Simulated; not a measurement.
Fr, 87 electrons, occupied as [Rn] 7s1. All-electron calculation, scalar-relativistic Kohn-Sham, LDA (Slater exchange, VWN5 correlation), spin-polarised, spherical densities, point nucleus; open shells are filled with parallel spins first (spin-orbit coupling, left out, can overturn this in heavy ions); hard spherical wall at 4 bohr. Program: a radial shooting solver on a logarithmic mesh with Libxc functionals.

Radial electron density D(r) = 4 pi r^2 rho(r):

r (bohr),D(r) (e/bohr),spin D(r)
0.001775,35.23,0.00349
0.002349,49.04,0.00472
0.003108,66.04,0.00610
0.004146,85.77,0.00741
0.005485,104.5,0.00808
0.007258,118.5,0.00752
0.009603,123.6,0.00527
0.01271,118.7,0.00182
0.01681,110.3,-0.000459
0.02224,112.4,0.00223
0.02943,134.1,0.0109
0.03894,162.0,0.0176
0.05152,164.7,0.0104
0.06817,140.3,-0.00124
0.0902,135.5,0.0139
0.1203,158.4,0.0339
0.1592,139.2,0.00572
0.2106,96.68,0.0196
0.2787,105.1,0.0644
0.3687,102.8,0.00130
0.4879,58.24,0.0779
0.6455,35.29,0.125
0.8541,28.19,-0.0115
1.13,16.48,0.257
1.495,9.246,0.286
1.978,6.070,-0.0166
2.618,3.564,0.594
3.464,0.7826,0.361

D(r) has 4 maxima, at r = 0.00953, 0.0457, 0.127, 0.319 bohr, and minima at 0.0188, 0.0813, 0.228 bohr, inside which lie 1.85, 10.94, 30.10 electrons.

Cost: the calculation behind this took 0.31 s of wall time on one thread (processor not recorded).
